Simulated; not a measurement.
Trial structure: Al2(mu-H)2(OH)4 (force-field geometry drawn with bonds 1 Al–Al, 2 Al–H, 4 Al–O, 4 H–O, so both hydrogen bridges start lopsided), bond O4-H5 stretched by 1.4 A.

```xyz
12

Al     1.2212    -0.1034    -0.1306
Al    -1.3196     0.0828    -0.0700
H     -0.1250     1.2286    -0.0671
O      1.9810    -0.0078     1.3151
H      2.9198     0.1917     3.4545
O      1.8891    -0.0025    -1.6214
H      2.1642     0.0029    -2.5236
H      0.0271    -1.2465    -0.1022
O     -2.0232    -0.0570     1.4000
H     -2.3071    -0.1234     2.2983
O     -2.0500     0.0237    -1.5334
H     -2.3776     0.0111    -2.4192
```
Charge 0, spin multiplicity 1.

The numbers are results of PBE0-D3(BJ)/def2-TZVP, restricted as run, not measurements.

After 39 energy evaluations the energy has fallen by 180.8 kcal/mol as the stretched O–H bond re-forms, the two hydrogen bridges become nearly symmetric and the rest of the force-field geometry relaxes. Shortened against the start: Al1–H3 (1.89 → 1.73 Å), Al2–H8 (1.89 → 1.73 Å), O4–H5 (2.34 → 0.95 Å). The end point (Ci): minimum.

Final geometry:
```xyz
12

Al     1.2750     0.0483     0.1135
Al    -1.2745    -0.0501    -0.1127
H     -0.0349     1.1710     0.0237
O      1.8186     0.0901     1.7129
H      2.7186    -0.0881     1.9765
O      2.3085     0.0543    -1.2216
H      2.0262    -0.0260    -2.1302
H      0.0352    -1.1727    -0.0223
O     -2.3101    -0.0545     1.2207
H     -2.0315     0.0304     2.1299
O     -1.8166    -0.0950    -1.7128
H     -2.7145     0.0926    -1.9771
```

Bonds are judged by distance (1.2 times the sum of covalent radii, 1.32 for bridging hydrogen, 1.5 where pieces are held stiffly; atoms across a flat four-ring of two O, N, S or halogen bridges, and doubly bridged s-block atoms, are not joined).
